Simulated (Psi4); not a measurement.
CCl3, charge +1, singlet, geometry from GFN2-xTB (a state made from the parent by changing its charge). Base run: SVWN/def2-SVP (Psi4 1.11).

Input for Psi4:
```
memory 2 GB

molecule mol {
1 1
  Cl   -1.081069   -1.259579    0.051182
  C     0.000502    0.000652    0.025198
  Cl    1.631838   -0.306943   -0.027559
  Cl   -0.550947    1.566291   -0.032517
}

set basis def2-svp
set reference rks

energy('svwn')
print_variables()
```

Each row names what was changed in the base input (with any setting that the change needs).

| change | ΔE vs base (mEh) | SCF cycles | grid points | basis functions |
|---|---|---|---|---|
| base | 0.000 | 7 | 81654 | 68 |
| dft_radial_scheme = mura | 0.000 | 7 | 84525 | 68 |
| guess = huckel | 0.000 | 8 | 81654 | 68 |
| d_convergence = 1e-8 | 0.000 | 10 | 81654 | 68 |
| ints_tolerance = 1e-8 | 0.000 | 7 | 81654 | 68 |
| guess = core | 0.000 | 12 | 81654 | 68 |
| dft_nuclear_scheme = becke | -0.001 | 7 | 81697 | 68 |
| scf_type = out_of_core | 0.073 | 7 | 81654 | 68 |
| e_convergence = 1e-10 | 0.000 | 9 | 81654 | 68 |
| puream = true | 0.000 | 7 | 81654 | 68 |
| scf_type = mem_df | 0.000 | 7 | 81654 | 68 |
| soscf = true | 0.000 | 5 | 81654 | 68 |
| e_convergence = 1e-4 | 0.000 | 7 | 81654 | 68 |
